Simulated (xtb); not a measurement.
The aim was a calculation of C2H4NO, doublet, at a GFN2-xTB geometry, atoms displaced at random by about 0.06 Å a coordinate with GFN2-xTB in xtb.

Input for xtb:
```
$ xtb mol.xyz --gfn 2 --chrg 0 --uhf 1 --ohess --iterations 3 --json

# file mol.xyz
8

O      0.52848937     1.01508489     0.38875696
C      0.09638105     0.09069977    -0.01515727
N      1.01488728    -0.80763747    -0.37938134
C     -1.38896947    -0.31266865    -0.21067702
H     -1.82993388     0.40739551    -0.77294109
H     -1.50148125    -1.35595213    -0.51684929
H     -1.81921312    -0.24519536     0.94991976
H      1.97335716    -0.57093645    -0.26421643
```

What the program printed (banner, timings and long lists left out):

```
          :  Broyden damping             0.4000000          :
          :  net charge                          0          :
          :  unpaired electrons                  1          :
          ...................................................

 iter      E             dE          RMSdq      gap      omega  full diag
   1    -13.3534777 -0.133535E+02  0.425E+00    5.63       0.0  T
   2    -13.3624613 -0.898353E-02  0.233E+00    5.74       1.0  T
   3    -13.3528228  0.963846E-02  0.193E+00    5.55       1.0  T

   *** convergence criteria cannot be satisfied within 3 iterations ***

         #    Occupation            Energy/Eh            Energy/eV
      -------------------------------------------------------------
         1        2.0000           -0.7760124             -21.1164
       ...           ...                  ...                  ...
         6        2.0000           -0.5510683             -14.9953
         7        2.0000           -0.5457146             -14.8497
         8        2.0000           -0.5060550             -13.7705
         9        2.0000           -0.4902205             -13.3396
        10        2.0000           -0.4449977             -12.1090
ERROR STOP

Error termination. Backtrace:
        11        1.9775           -0.4006662             -10.9027
        12        1.0225           -0.3934959             -10.7076 (HOMO)
        13                         -0.1893571              -5.1527 (LUMO)
        14                         -0.0143785              -0.3913
        15                          0.0430446               1.1713
        16                          0.1495345               4.0690
        17                          0.2031750               5.5287
       ...                                ...                  ...
        20                          1.0767871              29.3009
      -------------------------------------------------------------
                  HL-Gap            0.2041388 Eh            5.5549 eV
             Fermi-level           -0.3442538 Eh           -9.3676 eV

########################################################################
[ERROR] Program stopped due to fatal error
-3- Single point calculation terminated
-2- xtb_calculator_singlepoint: Electronic structure method terminated
-1- scf: Self consistent charge iterator did not converge
########################################################################

abnormal termination of xtb
```

**Question.** Find the mistake and give the fix.

**Answer.** --iterations 3 is too few SCF cycles. The run doesn't converge: `-1- scf: Self consistent charge iterator did not converge`. Mend: leave the default.
```diff
-$ xtb mol.xyz --gfn 2 --chrg 0 --uhf 1 --ohess --iterations 3 --json
+$ xtb mol.xyz --gfn 2 --chrg 0 --uhf 1 --ohess --json
```
The mended run converges and, as --ohess asks, optimises the geometry: the total energy at the optimised structure is -13.22076 Eh. (The E column of the SCF iterations is the electronic energy, without the repulsion term.)
